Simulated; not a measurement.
Reactions of AlH7OSi2, SMILES `O[SiH2][AlH][SiH3]`.

Gas-phase electronic energies from the program, PBE0-D4/def2-TZVP geometries. CCSD(T)/CBS adds triple-zeta CCSD(T) − MP2 to the extrapolated MP2 energy (def2 sets, frozen cores). This one scheme is used for every species. Functionals use def2-TZVPP. B3LYP here is the variant with VWN-RPA as its local correlation; programs differ in this. Elements past krypton have def2 core potentials. For Te outer-core shells are correlated without core-valence functions, which leaves a few kJ/mol of doubt a bond. One conformer a species, not always the lowest. Close contacts that the SMILES don't draw, and that count in the energies: Cl···B 2.15 Å in `BC(F)Cl`; H···Al 2.01 Å in `[AlH2][S][AlH][SiH3]`.

| reaction | CCSD(T)/CBS(def2) (kJ/mol) |
| --- | --- |
| `O[SiH2][AlH][SiH3]` + `OC=S` → `O[SiH2]OC=S` + `[AlH2][SiH3]` | -111 |
| `O[SiH2][AlH][SiH3]` + `N[Si](O)(F)F` → `O[SiH2]N[Si](O)(F)F` + `[AlH2][SiH3]` | -82 |
| `O[SiH2][AlH][SiH3]` + `C=N[SiH2][TeH]` → `C=N[SiH2][AlH][SiH3]` + `O[SiH2][TeH]` | -3 |
| `O[SiH2][AlH][SiH3]` + `N[Si](O)(O)O` → `O[SiH2]N[Si](O)(O)O` + `[AlH2][SiH3]` | -89 |
| `O[SiH2][AlH][SiH3]` + `BC(F)Cl` → `O[SiH2][AlH][F]` + `BC([SiH3])Cl` | ? |
| `O[SiH2][AlH][SiH3]` + `CO[SiH2]SC` → `CO[SiH2]S[SiH2]O` + `[CH3][AlH][SiH3]` | ? |
| `O[SiH2][AlH][SiH3]` + `[AlH2][SH]` → `[AlH2][S][AlH][SiH3]` + `O[SiH3]` | -142 |
| `O[SiH2][AlH][SiH3]` + PH₃ → `[SiH3][AlH][PH2]` + `O[SiH3]` | -61 |
| `O[SiH2][AlH][SiH3]` + `C=N` → `C=[N][AlH][SiH3]` + `O[SiH3]` | ? |
| `O[SiH2][AlH][SiH3]` + `FB(F)O[SiH3]` → `O[SiH2]B(F)F` + `[SiH3][O][AlH][SiH3]` | -16 |

Problem. Fill in the missing values. (An estimate is asked.)

Solution. Computed: `O[SiH2][AlH][SiH3]` + `BC(F)Cl` → `O[SiH2][AlH][F]` + `BC([SiH3])Cl`: -269.9 kJ/mol; `O[SiH2][AlH][SiH3]` + `CO[SiH2]SC` → `CO[SiH2]S[SiH2]O` + `[CH3][AlH][SiH3]`: -146.0 kJ/mol; `O[SiH2][AlH][SiH3]` + `C=N` → `C=[N][AlH][SiH3]` + `O[SiH3]`: -91.2 kJ/mol.

Largest T1 diagnostic: 0.018, for `OC=S`.

Wall times of runs on species here (4 to 14 atoms): PBE0-D4/def2-TZVPP single point (27 runs), 0.65 to 12 s each on 2 to 4 threads, plus one NVIDIA H100 GPU for 4 of the runs; PBE0-D4/def2-TZVP vibrational analysis (20 runs), 8.5 s to 4.4 min each on 2 to 4 threads, plus one NVIDIA H100 GPU for one of the runs. They ran on various AMD EPYC, Arm Neoverse and Intel Xeon processors (where recorded). Some hosts and some GPUs were shared, so the times are rough. The program was a development build.
